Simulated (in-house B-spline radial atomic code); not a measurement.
Orbital energies and mean radii along the 70-electron series, configuration [Xe] 4f14 5d2. The effective charge is n√(-2ε), a non-relativistic measure. Computed with a radial B-spline atomic code at the basis-set limit: non-relativistic Hartree-Fock, average of the configuration, point nuclei.

For ions that NIST doesn't list, the configuration is carried over from the isoelectronic series.

This level leaves out relativity, spin-orbit splitting included, which matters for heavy ions.

| ion | Z | energy of 4p (Eh) | mean radius of 4p (bohr) | energy of 4f (Eh) | mean radius of 4f (bohr) | effective charge of 4p |
| --- | --- | --- | --- | --- | --- | --- |
| Ds40+ | 110 | -116.41 | 0.28236 | -86.333 | 0.25067 | 61.034 |
| Rg41+ | 111 | -120.36 | 0.27894 | -89.839 | 0.24706 | 62.061 |
| Cn42+ | 112 | -124.37 | 0.27561 | -93.408 | 0.24356 | 63.087 |
| Fl44+ | 114 | -132.59 | 0.26918 | -100.74 | 0.23685 | 65.137 |
| Mc45+ | 115 | -136.79 | 0.26608 | -104.5 | 0.23365 | 66.161 |
| Lv46+ | 116 | -141.06 | 0.26304 | -108.32 | 0.23053 | 67.185 |
| Ts47+ | 117 | -145.39 | 0.26007 | -112.21 | 0.22749 | 68.208 |
| Og48+ | 118 | -149.78 | 0.25717 | -116.16 | 0.22454 | 69.231 |

(1) How does the screening of 4p change?

Results:

(1) Z less the effective charge goes from 48.97 at Z = 110 to 48.77 at Z = 118.

Timing: 8 timed runs behind this took 0.07 to 0.11 s of wall time each (median 0.11 s), on one thread (processor not recorded).
